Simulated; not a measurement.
Values are calculated unless marked as measured or tabulated.
Task: Np58+, configuration [Ar] 3d10 4s2 4p5 (the NIST ground configuration). Code: a radial shooting solver on a logarithmic mesh with Libxc functionals. Model: Dirac Kohn-Sham, PBE, spin-unpolarised, spherical densities, finite nucleus; open shells fill j = l - 1/2 first; Fermi nuclear charge, rms radius 5.7436 fm. Some entries of the table are withheld. Estimate them.

orbital  occ.  eigenvalue (Ry)  <1/r> (bohr^-1)
1s1/2       2        -8973.917            124.8
2s1/2       2        -1882.191            31.69
2p1/2       2              (1)            31.66
2p3/2       4              (2)            23.11
3s1/2       2        -649.4815            11.71
3p1/2       2        -624.7268            11.62
3p3/2       4        -553.4755            9.362
3d3/2       4        -515.1563            9.240
3d5/2       6        -500.5749            8.789
4s1/2       2        -311.8068            5.609
4p1/2       2        -300.7747              (3)
4p3/2       3        -276.5464              (4)

Result: 
(1) 2p1/2 eigenvalue (Ry): -1826.748
(2) 2p3/2 eigenvalue (Ry): -1529.235
(3) 4p1/2 <1/r> (bohr^-1): 5.533
(4) 4p3/2 <1/r> (bohr^-1): 4.747

Time and hardware: the calculation behind this needed 0.09 s of wall time on one thread (processor not recorded).
